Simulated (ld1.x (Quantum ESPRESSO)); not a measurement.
**Logarithmic derivatives: lutetium (Lu), PAW**

Lu, PAW, made with ld1.x (Quantum ESPRESSO) 7.5 (PBE, fully relativistic). Core [Kr] 4d10 4f14, reference 5s2 5p6 5d2 6s1 6p0. Waves: 5s (bound): rcut 1.70, rcutus 2.25 bohr; 6s (bound): rcut 1.70, rcutus 2.25 bohr; 5p (bound): rcut 2.15, rcutus 2.90 bohr; 6p (bound, empty): rcut 2.15, rcutus 2.90 bohr; 5d (bound): rcut 2.55, rcutus 3.80 bohr; 5d channel at 0.45 Ry: rcut 2.55, rcutus 3.80 bohr. Local part: all-electron potential smoothed inside 2.75 bohr (lloc = -1). Core correction: Bessel-smoothed model core inside 1.50 bohr. Augmentation charge: BESSEL, radius 1.45 bohr.

Open shells are filled in proportion to 2j + 1 (rel_dist='average').

The phase is arctan(r·u′/u) with u = r·R(r), unwrapped; energies in Ry, scanned from -6 to 5 Ry. A pole is an energy at which the radial function vanishes at the test radius. The pseudo phase is shifted by a multiple of π to meet the all-electron one at the reference energy, and phase errors are pseudo minus all-electron; the curves can meet again beyond the range given. Levels narrower than the energy grid can be missing from the lists of poles.

**Question.** For each channel, where are the poles, and over which energies does the pseudopotential scatter like the atom?

**Answer.**

```
channel  radius (bohr)  reference energy (Ry)  poles, all-electron      poles, pseudo  unbroken range about the reference energy with phases within 0.05 rad  phase error 1 Ry above the reference energy (rad)
      s           4.08                  -0.33    -4.41, 0.21, 3.55  -4.41, 0.21, 3.33                                                              below 1.4                                             -0.002
   p1/2           4.08                  -0.11    -2.61, 0.81, 4.32        -2.61, 0.84                                                              below 1.6                                             +0.010
   p3/2           4.08                  -0.09    -2.10, 0.99, 4.64  -2.10, 0.93, 3.35                                                              below 1.4                                             -0.015
   d3/2           4.08                  -0.11           0.07, 2.33         0.07, 1.57                                                              below 0.8                                             -0.188
   d5/2           4.08                  -0.09           0.12, 2.39         0.11, 1.63                                                              below 0.8                                             -0.159
```

The ghost test of this file was not conclusive.

Phases in the p3/2 channel:

```csv
E (Ry),all-electron,pseudo
-6.00,1.468,1.468
-5.48,1.463,1.463
-4.96,1.457,1.457
-4.44,1.450,1.450
-3.92,1.442,1.441
-3.40,1.431,1.431
-2.88,1.417,1.416
-2.36,1.394,1.393
-1.84,-1.761,-1.762
-1.32,-1.809,-1.809
-0.80,-1.901,-1.902
-0.28,-2.245,-2.246
0.24,-4.198,-4.202
0.76,-4.645,-4.656
1.28,-4.777,-4.811
1.80,-4.899,-5.114
2.32,-5.252,-7.476
2.84,-7.260,-7.772
3.36,-7.678,-7.854
3.88,-7.781,-7.910
4.40,-7.835,-7.971
4.92,-7.875,-8.074
```

Timing: the calculation behind this took 2.8 s on one thread (processor not recorded).
